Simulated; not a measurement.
A geometry relaxed with B3LYP-D3(BJ)/def2-TZVP, charge 0, multiplicity 1:

```xyz
7

Al     1.4100    -0.0130     0.0172
Si    -1.0493     0.0328    -0.0232
H      2.1639    -1.4045     0.0728
H      2.2661     1.3187     0.0020
H     -1.5955    -0.4832     1.2621
H     -1.5834    -0.8430    -1.1009
H     -1.6118     1.3922    -0.2300
```

Q: Write the SMILES and the bond lengths and angles.

A: `[AlH2][SiH3]`
Bonded distances (Å): Al1–Si2 2.460, Al1–H3 1.584, Al1–H4 1.583, Si2–H5 1.489, Si2–H6 1.488, Si2–H7 1.486. Bond angles (°): Si2–Al1–H3 119.5, Si2–Al1–H4 121.7, H3–Al1–H4 118.8, Al1–Si2–H5 110.3, Al1–Si2–H6 111.1, Al1–Si2–H7 113.4, H5–Si2–H6 106.8, H5–Si2–H7 107.4, H6–Si2–H7 107.6.
